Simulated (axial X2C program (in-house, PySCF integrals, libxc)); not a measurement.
**Levels of DsF by electron attachment to DsF⁺ (EOM-EA-CCSD)**

Computed with an axial X2C code built on PySCF integrals: two-component X2C with atomic mean-field Coulomb and Gaunt terms, Gaussian nuclei, basis Ds dyall-acv3z, F dyall-av3z with contracted cores.

R = 1.885 Å (near the PBE0 minimum at charge 0 of the determinant lowest at the starting distance; the state shown can have its own minimum elsewhere).

Hartree–Fock spinors of DsF⁺ (one of each Kramers pair; a window near the gap, which can cut inner shells):

```
  ω  occupied  ε (eV)                     character
3/2       yes  -25.71             66% F p, 29% Ds d
1/2       yes  -25.50    80% F p, 12% Ds d, 2% Ds s
3/2       yes  -23.05             75% Ds d, 22% F p
1/2       yes  -22.61    58% Ds d, 29% F p, 7% Ds s
5/2       yes  -20.38                     100% Ds d
1/2       yes  -19.74    53% Ds s, 30% Ds d, 9% F p
3/2        no   -8.27      91% Ds d, 4% F p, 2% F d
1/2        no   -7.97  47% Ds d, 28% Ds p, 10% Ds s
1/2        no   -5.03    76% Ds p, 10% F p, 6% Ds d
3/2        no   -3.65    84% Ds p, 10% F p, 3% Ds d
1/2        no   -2.57   57% Ds p, 33% Ds s, 4% Ds d
1/2        no   -2.45   59% Ds s, 26% Ds p, 7% Ds d
```

Levels of DsF obtained by attaching an electron to DsF⁺:

| Ω | binding energy (eV) | above lowest (cm⁻¹) | attached spinor | one-particle weight |
| --- | --- | --- | --- | --- |
| 3/2 | 10.150 | 0 | 62% Ds dπ, 29% Ds dδ | 0.93 |
| 1/2 | 9.283 | 6993 | 37% Ds dσ, 21% Ds pσ, 13% Ds dπ | 0.94 |
| 1/2 | 5.600 | 36697 | 77% Ds pπ, 8% F pπ | 0.88 |

This point took 43 s on 1 thread of Intel(R) Xeon(R) Processor @ 2.30GHz, on a shared host.

Reference electrons by ω block (each with its −ω partner): 1/2: 32, 3/2: 17, 5/2: 8, 7/2: 2. 16 electrons of DsF⁺ correlated (inner shells frozen), 92 natural virtual spinors (a truncated set); levels can be off by some tenths of an eV. Roots sought by Ω: (1/2: 5, 3/2: 4, 5/2: 2, 7/2: 1); rows need 60 % one-particle weight and stop where some Ω has no more roots. Missing are any skipped roots, higher Ω and states of a further excitation; these come out far too high here and may in truth be low or lowest. T1 of the reference 0.036 (Lee–Taylor). The reference was not checked to be the lowest state of its species. Number of frozen shells: Ds 6 s, 5 p, 3 d, 2 f; F 1 s. Large amplitudes in the reference (orbital relaxation or multireference character) lower the reliability.
